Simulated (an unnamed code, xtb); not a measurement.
One start, two levels: [digermane]+ (intended: bonds 1 Ge–Ge, 6 Ge–H), flat 2D drawing taken as the geometry.

```xyz
8

Ge     0.0622    -0.8682     0.7969
Ge    -0.0624     0.8682    -0.7969
H      0.1413    -1.9709     1.8091
H     -1.3594    -0.6102     1.1890
H      1.4850    -1.1263     0.4045
H     -0.1415     1.9710    -1.8092
H      1.3600     0.6101    -1.1892
H     -1.4852     1.1263    -0.4044
```
Charge +1, spin multiplicity 2.

With GFN2-xTB as run in xtb the first stationary point (first-order saddle, 76i cm⁻¹; D3h) lies 77.7 kcal/mol below the start; after following the imaginary mode down by a further 0.36 kcal/mol, the intended bonds are there; point group D3 (close to D3d).

Question: What does B3LYP (VWN5)/def2-TZVP, unrestricted as run in the unnamed code give from the same start?

Answer: A different structure: the first stationary point (not tested (no Hessian)) lies 96.5 kcal/mol below the start; it ends as separated GeH3 + GeH3 (closest contact H4···H8 13.3 Å, total charge +1); point group C2v.
Bond lengths (Å): Ge1–H3 1.519, Ge1–H4 1.520, Ge1–H5 1.520, Ge2–H6 1.519, Ge2–H7 1.520, Ge2–H8 1.520; angles (°): H3–Ge1–H4 120.1, H3–Ge1–H5 120.1, H4–Ge1–H5 119.8, H6–Ge2–H7 120.1, H6–Ge2–H8 120.1, H7–Ge2–H8 119.8; closest contact between the pieces: H4···H8 13.33. GFN2-xTB: This xTB method has no spin polarisation; the multiplicity only sets the occupations.
GFN2-xTB: At the first point: The run left the plane of its flat start without a push: numerical noise or an electronic solution of lower symmetry broke it.
B3LYP (VWN5): Another start of this set ends 17.3 kcal/mol lower at this level (the intended structure, bonds 1 Ge–Ge, 6 Ge–H; D3d).
B3LYP (VWN5): <S²> = 0.75.
B3LYP (VWN5): The dipole about the midpoint is nearly zero, so each GeH3 carries half the charge. This is the functional's delocalisation error: it puts the energy of the separated pair too low, and the two half charges repel. The run also never left the plane of its start, so both pieces are held flat by symmetry. The end is not a true GeH3+ plus GeH3 radical, and its energy is not that dissociation limit.
B3LYP (VWN5): Distances between the pieces and their soft modes are only loosely converged. Bonds are judged by distance (1.2 times the sum of covalent radii, 1.32 for bridging hydrogen, 1.5 where pieces are held stiffly; atoms across a flat four-ring of two O, N, S or halogen bridges, and doubly bridged s-block atoms, are not joined).
